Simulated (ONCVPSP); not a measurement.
# Building the ONCV potential for U (Z = 92) (PBE, scalar-relativistic).

- Element: uranium (U)
- Generator: ONCVPSP 4.0.1
- Type: optimised norm-conserving Vanderbilt (ONCV)
- Functional: PBE
- Relativity: scalar-relativistic
- Frozen core: [Xe] 4f14 5d10
- Valence charge: 14
- Reference configuration: 5f3 6s2 6p6 6d1 7s1 (charge +1)
- Partial waves: 6s+7s: rc 2.80 bohr, ncon 4, nbas 7, qcut 3.3 1/bohr, 2 projectors; 6p: rc 2.75 bohr, ncon 4, nbas 8, qcut 4.3 1/bohr, 1 projector; 6d: rc 4.00 bohr, ncon 3, nbas 7, qcut 3.5 1/bohr, 1 projector; 5f: rc 2.00 bohr, ncon 4, nbas 8, qcut 9.2 1/bohr, 1 projector
- Local potential: polynomial inside 1.50 bohr (lpopt 5, dvloc0 3 Ha)
- Core correction: none

All-electron outer shells of the reference configuration (PBE, scalar-relativistic, ld1.x):

```
shell  level (eV)  outermost node (bohr)  outermost maximum (bohr)
   5d     -105.03                   0.43                      0.80
   6s      -53.94                   0.78                      1.35
   6p      -29.31                   0.89                      1.61
   5f       -9.38                   0.44                      1.05
   7s       -9.29                   1.74                      3.33
   6d       -7.87                   1.07                      2.35
```

Calculated quality:

```json
{
 "Cutoffs needed": "31 Ha and 35 Ha (the cutoffs (Ha) at which the residual kinetic energy of the hardest occupied pseudo-wave falls to 1 and 0.1 mHa per electron)",
 "Ghost test": "no bound ghost flagged; GHOST(+) flagged for s at 10.4 eV",
 "Largest excitation error": "+208 meV (all-electron minus pseudo) for 5f3 6s2 6p6 6d0 7s2 7p1, out of 4 test configurations"
}
```

Generation and tests took about 4.1 s on one core of a shared server CPU.
